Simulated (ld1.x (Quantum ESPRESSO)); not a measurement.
# Logarithmic derivatives: zinc, RRKJ

- Element: Zn (Z = 30)
- Generator: ld1.x (Quantum ESPRESSO) 7.5
- Type: norm-conserving RRKJ (Kleinman–Bylander form)
- Functional: PBE
- Relativity: scalar-relativistic
- Frozen core: [Ne]
- Valence charge: 20
- Reference configuration: 3s2 3p6 3d10 4s1.5 4p0 (charge +0.5)
- Partial waves: 3s (bound): rc 1.20 bohr; 3p (bound): rc 0.80 bohr; 3d (bound): rc 0.95 bohr
- Local potential: all-electron potential smoothed inside 0.60 bohr (lloc = -1)
- Core correction: a·sin(br)/r model core, default radius (core density twice the valence density)
- rho0: 0.001

Occupied shells without a wave of their own: 4s. They enter only through the test configuration that unscreens the potential, and ld1.x also counts them in the model core charge.

The phase is arctan(r·u′/u) with u = r·R(r), unwrapped; energies in Ry, scanned from -12 to 5 Ry. A pole is an energy at which the radial function vanishes at the test radius. The pseudo phase is shifted by a multiple of π to meet the all-electron one at the reference energy, and phase errors are pseudo minus all-electron; the curves can meet again beyond the range given. Levels narrower than the energy grid can be missing from the lists of poles.

For each channel, where are the poles, and over which energies does the pseudopotential scatter like the atom?

```
channel  radius (bohr)  reference energy (Ry)  poles, all-electron  poles, pseudo  unbroken range about the reference energy with phases within 0.05 rad  phase error 1 Ry above the reference energy (rad)
      s           1.31                  -9.84                -9.11          -9.11                                                              below 1.0                                             +0.001
      p           1.31                  -6.47                -5.51          -5.51                                                        the whole range                                             -0.000
      d           1.31                  -1.08                 0.39           0.40                                                        the whole range                                             +0.001
```

ld1.x takes every shell without a wave as core, so the model core holds the 4s electrons as well and exchange and correlation see them twice. This cancels in the reference configuration, but the file is broken for other ones, and its errors say nothing about a proper core correction.

Phases in the d channel:

```csv
E (Ry),all-electron,pseudo
-12.00,1.348,1.348
-11.76,1.345,1.345
-11.52,1.343,1.343
-11.28,1.340,1.340
-11.04,1.337,1.338
-10.80,1.335,1.335
-10.56,1.332,1.332
-10.32,1.329,1.329
-10.08,1.326,1.326
-9.84,1.322,1.323
-9.60,1.319,1.319
-9.36,1.315,1.315
-9.12,1.312,1.312
-8.88,1.308,1.308
-8.64,1.304,1.304
-8.40,1.299,1.300
-8.16,1.295,1.295
-7.92,1.290,1.290
-7.68,1.285,1.285
-7.44,1.279,1.280
-7.20,1.273,1.274
-6.96,1.267,1.267
-6.72,1.260,1.261
-6.48,1.253,1.254
-6.24,1.245,1.246
-6.00,1.237,1.237
-5.76,1.228,1.228
-5.52,1.217,1.218
-5.28,1.206,1.207
-5.04,1.194,1.194
-4.80,1.180,1.181
-4.56,1.164,1.165
-4.32,1.146,1.147
-4.08,1.124,1.125
-3.84,1.100,1.101
-3.60,1.070,1.071
-3.36,1.034,1.035
-3.12,0.988,0.990
-2.88,0.930,0.931
-2.64,0.852,0.853
-2.40,0.743,0.745
-2.16,0.586,0.588
-1.92,0.351,0.352
-1.68,0.011,0.013
-1.44,-0.399,-0.399
-1.20,-0.770,-0.770
-0.96,-1.037,-1.037
-0.72,-1.216,-1.216
-0.48,-1.339,-1.338
-0.24,-1.427,-1.426
0.00,-1.493,-1.491
0.24,-1.544,-1.542
0.48,-1.586,-1.584
0.72,-1.621,-1.618
0.96,-1.650,-1.648
1.20,-1.677,-1.674
1.44,-1.700,-1.697
1.68,-1.722,-1.718
1.92,-1.742,-1.738
2.16,-1.761,-1.756
2.40,-1.779,-1.774
2.64,-1.797,-1.791
2.88,-1.815,-1.808
3.12,-1.833,-1.825
3.36,-1.851,-1.842
3.60,-1.870,-1.860
3.84,-1.889,-1.878
4.08,-1.909,-1.896
4.32,-1.930,-1.915
4.56,-1.952,-1.936
4.80,-1.976,-1.957
```

Timing: the calculation behind this took 3.7 s of wall time on one thread (processor not recorded).
